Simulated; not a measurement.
Ionisation ladder of francium, from Fr to Fr21+. Each ion is in the ground configuration listed by NIST, and IE = E(next ion) - E(this ion). All-electron calculation, non-relativistic Kohn-Sham, PBE, spin-polarised, spherical densities, point nucleus; open shells are filled with parallel spins first (spin-orbit coupling, left out, can overturn this in heavy ions); relativity is left out, which matters for an element this heavy. Program: a radial shooting solver on a logarithmic mesh with Libxc functionals.

[
 {"species": "Fr", "configuration": "[Rn] 7s1", "E (hartree)": "-22479.6830", "IE, Delta-SCF (eV)": "3.681", "<r> HOMO (bohr)": "6.09", "IE, NIST (eV)": "4.073", "kind": "exp.", "error (eV)": "-0.391"},
 {"species": "Fr+", "configuration": "[Rn]", "E (hartree)": "-22479.5477", "IE, Delta-SCF (eV)": "21.689", "<r> HOMO (bohr)": "2.29", "IE, NIST (eV)": "22", "kind": "semi-emp.", "error (eV)": "-0.711"},
 {"species": "Fr2+", "configuration": "[Hg] 6p5", "E (hartree)": "-22478.7506", "IE, Delta-SCF (eV)": "30.703", "<r> HOMO (bohr)": "2.21", "IE, NIST (eV)": "34", "kind": "semi-emp.", "error (eV)": "-2.797"},
 {"species": "Fr3+", "configuration": "[Hg] 6p4", "E (hartree)": "-22477.6223", "IE, Delta-SCF (eV)": "40.070", "<r> HOMO (bohr)": "2.14", "IE, NIST (eV)": "39", "kind": "theory", "error (eV)": "+0.970"},
 {"species": "Fr4+", "configuration": "[Hg] 6p3", "E (hartree)": "-22476.1498", "IE, Delta-SCF (eV)": "52.757", "<r> HOMO (bohr)": "2.06", "IE, NIST (eV)": "50", "kind": "theory", "error (eV)": "+2.757"},
 {"species": "Fr5+", "configuration": "[Hg] 6p2", "E (hartree)": "-22474.2110", "IE, Delta-SCF (eV)": "63.287", "<r> HOMO (bohr)": "2.01", "IE, NIST (eV)": "67", "kind": "theory", "error (eV)": "-3.713"},
 {"species": "Fr6+", "configuration": "[Hg] 6p1", "E (hartree)": "-22471.8852", "IE, Delta-SCF (eV)": "73.985", "<r> HOMO (bohr)": "1.96", "IE, NIST (eV)": "80", "kind": "theory", "error (eV)": "-6.015"},
 {"species": "Fr7+", "configuration": "[Hg]", "E (hartree)": "-22469.1664", "IE, Delta-SCF (eV)": "98.442", "<r> HOMO (bohr)": "1.76", "IE, NIST (eV)": "106", "kind": "theory", "error (eV)": "-7.558"},
 {"species": "Fr8+", "configuration": "[Xe] 4f14 5d10 6s1", "E (hartree)": "-22465.5487", "IE, Delta-SCF (eV)": "111.89", "<r> HOMO (bohr)": "1.73", "IE, NIST (eV)": "120", "kind": "theory", "error (eV)": "-8.1"},
 {"species": "Fr9+", "configuration": "[Xe] 4f14 5d10", "E (hartree)": "-22461.4369", "IE, Delta-SCF (eV)": "184.17", "<r> HOMO (bohr)": "0.992", "IE, NIST (eV)": "179", "kind": "theory", "error (eV)": "+5.2"},
 {"species": "Fr10+", "configuration": "[Xe] 4f14 5d9", "E (hartree)": "-22454.6687", "IE, Delta-SCF (eV)": "205.67", "<r> HOMO (bohr)": "0.977", "IE, NIST (eV)": "200", "kind": "theory", "error (eV)": "+5.7"},
 {"species": "Fr11+", "configuration": "[Xe] 4f14 5d8", "E (hartree)": "-22447.1105", "IE, Delta-SCF (eV)": "227.60", "<r> HOMO (bohr)": "0.962", "IE, NIST (eV)": "222", "kind": "theory", "error (eV)": "+5.5"},
 {"species": "Fr12+", "configuration": "[Xe] 4f14 5d7", "E (hartree)": "-22438.7464", "IE, Delta-SCF (eV)": "249.92", "<r> HOMO (bohr)": "0.949", "IE, NIST (eV)": "245", "kind": "theory", "error (eV)": "+4.9"},
 {"species": "Fr13+", "configuration": "[Xe] 4f14 5d6", "E (hartree)": "-22429.5621", "IE, Delta-SCF (eV)": "272.56", "<r> HOMO (bohr)": "0.935", "IE, NIST (eV)": "269", "kind": "theory", "error (eV)": "+3.6"},
 {"species": "Fr14+", "configuration": "[Xe] 4f14 5d5", "E (hartree)": "-22419.5457", "IE, Delta-SCF (eV)": "302.10", "<r> HOMO (bohr)": "0.921", "IE, NIST (eV)": "293", "kind": "theory", "error (eV)": "+9.1"},
 {"species": "Fr15+", "configuration": "[Xe] 4f14 5d4", "E (hartree)": "-22408.4436", "IE, Delta-SCF (eV)": "326.18", "<r> HOMO (bohr)": "0.910", "IE, NIST (eV)": "324", "kind": "theory", "error (eV)": "+2.2"},
 {"species": "Fr16+", "configuration": "[Xe] 4f14 5d3", "E (hartree)": "-22396.4568", "IE, Delta-SCF (eV)": "350.60", "<r> HOMO (bohr)": "0.898", "IE, NIST (eV)": "349", "kind": "theory", "error (eV)": "+1.6"},
 {"species": "Fr17+", "configuration": "[Xe] 4f14 5d2", "E (hartree)": "-22383.5724", "IE, Delta-SCF (eV)": "375.33", "<r> HOMO (bohr)": "0.887", "IE, NIST (eV)": "375", "kind": "theory", "error (eV)": "+0.3"},
 {"species": "Fr18+", "configuration": "[Xe] 4f14 5d1", "E (hartree)": "-22369.7792", "IE, Delta-SCF (eV)": "400.32", "<r> HOMO (bohr)": "0.877", "IE, NIST (eV)": "400", "kind": "theory", "error (eV)": "+0.3"},
 {"species": "Fr19+", "configuration": "[Xe] 4f14", "E (hartree)": "-22355.0677", "IE, Delta-SCF (eV)": "507.82", "<r> HOMO (bohr)": "0.809", "IE, NIST (eV)": "530", "kind": "theory", "error (eV)": "-22.2"},
 {"species": "Fr20+", "configuration": "[Kr] 4d10 4f14 5s2 5p5", "E (hartree)": "-22336.4055", "IE, Delta-SCF (eV)": "534.81", "<r> HOMO (bohr)": "0.802", "IE, NIST (eV)": "560", "kind": "theory", "error (eV)": "-25.2"},
 {"species": "Fr21+", "configuration": "[Kr] 4d10 4f14 5s2 5p4", "E (hartree)": "-22316.7515", "IE, Delta-SCF (eV)": "561.81", "<r> HOMO (bohr)": "0.795", "IE, NIST (eV)": "590", "kind": "theory", "error (eV)": "-28.2"}
]

Reference values: NIST Atomic Spectra Database (exp. = measured, semi-emp. = semi-empirical, theory = theoretical value adopted there). Errors are taken from the NIST values before rounding. The ionisation energy per charge of the ion left behind rises most, in proportion, at Fr+ ([Rn]), from 3.681 to 10.844 eV. Against the entries that are not theoretical the mean signed error is -7.0 % and the largest -9.6 %. Relativity is left out here, which matters for elements this heavy. Open shells are spherical and high-spin; term and fine-structure splittings are not resolved.

Run times: 23 timed runs behind this took 0.21 to 0.29 s of wall time each (median 0.24 s), on one thread (processor not recorded).
